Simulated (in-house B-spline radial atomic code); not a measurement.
# RPA and G0W0 on Hartree-Fock: U⁶⁺

Configuration [Xe] 4f14 5d10 6s2 6p6, mean-field start Hartree-Fock. Computed with a B-spline radial code for spherical atoms: all electrons, scalar-relativistic (spin-free one-electron X2C), finite nucleus, each spin shell either full or empty, empty states to l = 9 with an (l + 1/2)⁻⁴ tail; G0W0 by contour deformation at full frequency.

Without the two-electron picture change, the correlation of inner shells comes somewhat too large for so heavy an element.

Spin-orbit coupling, left out, splits p levels strongly here.

Command:
```bash
python run_gw.py task.json out
```
Settings (radii: box in bohr, nucleus in fm):
```
Z                        92
electrons                86
configuration            [Xe] 4f14 5d10 6s2 6p6
hamiltonian              x2c
method                   hf
lmax                     9
rms_radius               5.8571
spin_polarised           False
box_radius               9.29
intervals                66
```

Time taken, with all properties: 7.8 s on 1 thread of Arm Neoverse N1, on a shared host.

Energies (hartree):

```
                                     term         value
                         mean-field total  -27973.95264
Hartree-Fock functional on these orbitals  -27973.95264
                      direct second order       -8.3037
                    second-order exchange        2.0615
                         SOSEX correction        1.9732
```

Question: What is the RPA correlation energy, and what remains with SOSEX?

Answer: RPA gives -7.5147 hartree (-2.38 eV per electron); RPA + SOSEX gives -5.5414, and the second-order doubles (MP2) -6.2422 hartree. SOSEX takes back 26 % of the RPA value.

Quasi-particle levels (eV):

| level | occupied | mean field | Σx - vxc | Σc | QP weight | G0W0 |
| --- | --- | --- | --- | --- | --- | --- |
| 6p | yes | -92.48 | 0.00 | ? | ? | ? |
| 6s | yes | -125.16 | 0.00 | 2.49 | 0.881 | -122.67 |
| 5d | yes | -186.25 | 0.00 | 0.54 | 0.892 | -185.70 |
| 5f | no | -59.38 | 0.00 | -3.70 | 0.969 | -63.08 |

G0W0 = mean field + (Σx - vxc) + Σc, with Σc (partial-wave tail included) taken at the quasi-particle energy. Only the outer levels were computed. Levels of low weight are left out.

Question: Where does G0W0 put 6p?

Answer: At -93.63 eV, with Σc = -1.15 eV and a quasi-particle weight of 0.969. The tabulated removal energy is 89 ± 2 eV (NIST, tabulated theory); the calculation leaves out spin-orbit coupling, Breit and QED terms, and what these don't explain is the method's own error.
